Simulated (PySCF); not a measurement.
Geometries of 3 isomers of C6H4F4, from PBE0-D3(BJ)/def2-SVP geometry optimisation, gas phase (PySCF). One conformer each, no zero-point energy, no frequencies.

Question: Which is lowest in electronic energy at this level?
A.
```xyz
14
angstrom
C      1.886   -1.288   -0.158
C      1.296   -0.420    0.673
C      0.080    0.347    0.400
C     -0.430    1.116    1.381
F     -1.509    1.862    1.226
C     -0.563    0.279   -0.915
F      0.232    0.382   -1.989
C     -1.868    0.096   -1.138
F     -2.400    0.055   -2.331
F     -2.756   -0.067   -0.194
H      1.501   -1.481   -1.162
H      2.788   -1.821    0.146
H      1.737   -0.252    1.662
H     -0.004    1.177    2.386
```
B.
```xyz
14
angstrom
F     -0.083   -1.968   -1.244
C     -0.317   -0.865   -0.568
C      0.581   -0.033    0.001
C      2.064   -0.151    0.021
F      2.506   -1.088   -0.816
F      2.515   -0.455    1.245
F      2.639    1.010   -0.323
C     -0.170    1.051    0.643
C     -1.492    0.865    0.455
C     -1.708   -0.386   -0.337
H      0.302    1.875    1.180
H     -2.297    1.507    0.812
H     -2.301   -1.143    0.207
H     -2.233   -0.209   -1.293
```
C.
```xyz
14
angstrom
F     -1.077    2.326    0.497
C     -1.120    1.086    0.062
C     -2.099    0.207   -0.157
C     -1.112   -0.856   -0.588
C      0.023    0.209   -0.371
C      1.067   -0.117    0.627
F      0.627   -0.490    1.832
C      2.384   -0.082    0.418
F      2.923    0.268   -0.728
F      3.285   -0.392    1.312
H     -3.185    0.230   -0.073
H     -1.029   -1.718    0.093
H     -1.196   -1.216   -1.626
H      0.501    0.528   -1.310
```

Answer: B. That is `FC1=C(C(F)(F)F)C=CC1`, 46.1 kcal/mol below the next.

```tsv
SMILES	atoms numbered as above	E (Eh)	relative (kcal/mol)	relative (kJ/mol)	dipole (D)
FC1=C(C(F)(F)F)C=CC1	[F:1][C:2]1=[C:3]([C:4]([F:5])([F:6])[F:7])[CH:8]=[CH:9][CH2:10]1	-629.28299	0.0	0.0	3.37
C=C/C(=C/F)C(F)=C(F)F	[CH2:1]=[CH:2]/[C:3](=[CH:4]/[F:5])[C:6]([F:7])=[C:8]([F:9])[F:10]	-629.20954	46.1	192.8	2.13
FC1=CC[C@@H]1C(F)=C(F)F	[F:1][C:2]1=[CH:3][CH2:4][C@@H:5]1[C:6]([F:7])=[C:8]([F:9])[F:10]	-629.20751	47.4	198.2	1.98
```

As drawn, the highest has a four-membered ring, which the lowest lacks.

Time and hardware: 3 timed runs behind this (PBE0-D3(BJ)/def2-SVP geometry optimisation; inputs of 14 atoms) took 62 s to 2.4 min of wall time each, on one thread of Arm Neoverse V1 or Arm Neoverse V2 (where recorded). Some hosts were shared, so the times are rough.
